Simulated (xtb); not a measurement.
C2H6Cd, triplet, geometry from GFN2-xTB (such geometries of metal compounds can be far from the true shape) (a higher spin typed on purpose: for a closed-shell molecule this is an excited state). Base run: GFN2-xTB run with xtb.

Geometry (Å):
```xyz
9

Cd    -0.3633     0.0789    -0.4163
C      2.2847     0.0193    -0.0821
H      2.5084    -0.9192     0.4021
H      2.5107     0.8876     0.5197
H      2.6443     0.0852    -1.1010
C     -0.4264    -0.4213     2.2074
H     -0.7632    -1.4496     2.2298
H     -1.1665     0.2915     2.5484
H      0.5528    -0.2725     2.6316
```
Charge 0, spin multiplicity 3.
All else is at xtb's defaults.
Base energy -7.74404 Eh.

The base run was repeated with changes; each row names its change, and settings that it needs were set with it.

```
change                         ΔE vs base (eV)  SCF cycles  dipole (D)
-----------------------------  ---------------  ----------  ----------
base                                      0.00          11        1.54
charge = 1; multiplicity = 4             14.05          26           -
charge = 1; multiplicity = 2             10.42          13           -
charge = 2; multiplicity = 3             31.23          34           -
charge = 0; multiplicity = 7             25.14          42        6.95
charge = 0; multiplicity = 1             -1.27          15        3.88
charge = 0; multiplicity = 5             10.53          10        3.00
charge = -1; multiplicity = 2            -5.33          12           -
```

All states are at the same geometry, so the differences are vertical. In GFN-xTB differences between charges lack an empirical shift and aren't ionisation energies, and spin states lack spin polarisation.
